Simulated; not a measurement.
Stepwise reaction of `O[CH2][Ga]([OH])[OH]` with hydrogen, as a gas-phase model of exchange steps in deposition or etching. ΔE in kJ/mol.

Calculated with an electronic-structure code (gas phase, PBE0-D4/def2-TZVP geometries, no zero-point term in ΔE). CCSD(T)/CBS adds triple-zeta CCSD(T) − MP2 to the extrapolated MP2 energy (def2 sets, frozen cores). This one scheme is used for every species. DFT in def2-TZVPP. B3LYP here is the variant with VWN-RPA as its local correlation; programs differ in this. For Ga outer-core shells are correlated without core-valence functions, which leaves a few kJ/mol of doubt a bond. Scalar relativity is left out up to krypton. One conformer a species, not always the lowest.

```
step                                               reaction  PBE-D4  B3LYP-D4  ωB97M-V  CCSD(T)/CBS
   1  `O[CH2][Ga]([OH])[OH]` + H₂ → `O[CH2][GaH][OH]` + H₂O    45.4      47.7     44.9         47.6
   2          `O[CH2][GaH][OH]` + H₂ → `O[CH2][GaH2]` + H₂O    61.8      58.2     53.7         56.4
```

(1) By hand: ΔE of the 2 steps together at CCSD(T)/CBS.

Results:

(1) (47.6) + (56.4) = 104.0 kJ/mol, or 52.0 kJ/mol a step.

In ΔE each step is higher than the one before. All are uphill at CCSD(T)/CBS. PBE-D4 differs from CCSD(T)/CBS by -2.2 to 5.4 kJ/mol a step. Only this route is followed, and other bonds may react first. Isolated molecules leave out the surface, adducts and barriers. Largest T1 diagnostic: 0.014.

Wall times of runs on species here (2 to 10 atoms): PBE-D4/def2-TZVPP single point (5 runs), 0.1 to 2.5 s each; PBE0-D4/def2-TZVP vibrational analysis (5 runs), 0.15 s to 2.7 min each. They ran on 2 to 4 threads of Arm Neoverse V2 or Intel Xeon Platinum 8488C (where recorded). Some hosts were shared, so the times are rough. The program was a development build.
